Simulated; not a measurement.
Cf32+, configuration [Kr] 4d10 4f14 5s2 5p4.

Calculated with a radial shooting solver on a logarithmic mesh with Libxc functionals: scalar-relativistic Kohn-Sham, LB94 model potential, spin-polarised, spherical densities, finite nucleus; open shells are filled with parallel spins first (spin-orbit coupling, left out, can overturn this in heavy ions); Fermi nuclear charge, rms radius 5.84 fm (estimated from 0.836 A^(1/3) + 0.57 fm).

Energy parts (hartree):
part                   energy
kinetic            39408.2050
electron-nucleus  -80886.0414
Hartree             9510.2776
(The LB94 potential has no energy functional, so no total or exchange-correlation energy is given.)

Orbitals (lengths in bohr, moments of r in powers of bohr; r(90%) holds 90 % of the orbital's charge):
| orbital | occ. | eigenvalue (hartree) | r(90%) | <r^4> |
|---|---|---|---|---|
| 1s up | 1 | -5030.437 | 0.0231 | 1.381e-07 |
| 1s down | 1 | -5030.435 | 0.0231 | 1.381e-07 |
| 2s up | 1 | -994.2652 | 0.0813 | 0.00001826 |
| 2s down | 1 | -994.2463 | 0.0813 | 0.00001826 |
| 2p up | 3 | -813.6276 | 0.0807 | 0.00001779 |
| 2p down | 3 | -813.6024 | 0.0807 | 0.00001779 |
| 3s up | 1 | -282.4948 | 0.197 | 0.0006390 |
| 3s down | 1 | -282.4744 | 0.197 | 0.0006391 |
| 3p up | 3 | -233.0489 | 0.209 | 0.0007992 |
| 3p down | 3 | -233.0296 | 0.209 | 0.0007993 |
| 3d up | 5 | -194.2811 | 0.197 | 0.0006204 |
| 3d down | 5 | -194.2654 | 0.197 | 0.0006204 |
| 4s up | 1 | -99.57557 | 0.410 | 0.01226 |
| 4s down | 1 | -99.55615 | 0.410 | 0.01228 |
| 4p up | 3 | -83.36176 | 0.447 | 0.01730 |
| 4p down | 3 | -83.35241 | 0.448 | 0.01733 |
| 4d up | 5 | -68.52329 | 0.470 | 0.02064 |
| 4d down | 5 | -68.52134 | 0.470 | 0.02068 |
| 4f up | 7 | -53.45083 | 0.467 | 0.01970 |
| 4f down | 7 | -53.44785 | 0.468 | 0.01974 |
| 5s up | 1 | -46.87477 | 0.769 | 0.1555 |
| 5s down | 1 | -46.87265 | 0.767 | 0.1543 |
| 5p up | 3 | -40.95234 | 0.842 | 0.2229 |
| 5p down | 1 | -40.91647 | 0.840 | 0.2211 |

The highest occupied level is 5p down at -1113.4 eV. Summed over all electrons, <r^2> = 6.217 bohr^2, which gives a Langevin (diamagnetic) susceptibility term of -4.92 x 10^-6 cm^3/mol. The density falls to 0.001 e/bohr^3 at r = 1.35 bohr. The electron density at the nucleus is 1.151e+07 e/bohr^3 (large components only). For comparison, the ionisation energy in NIST's Atomic Spectra Database is 1090 eV (theoretical). In exact Kohn-Sham theory the highest level is minus the ionisation energy, but local and semilocal functionals leave it too shallow, through self-interaction and a potential that decays too fast; potentials with the right tail come closer.

The calculation behind this needed 0.33 s on one thread (processor not recorded).
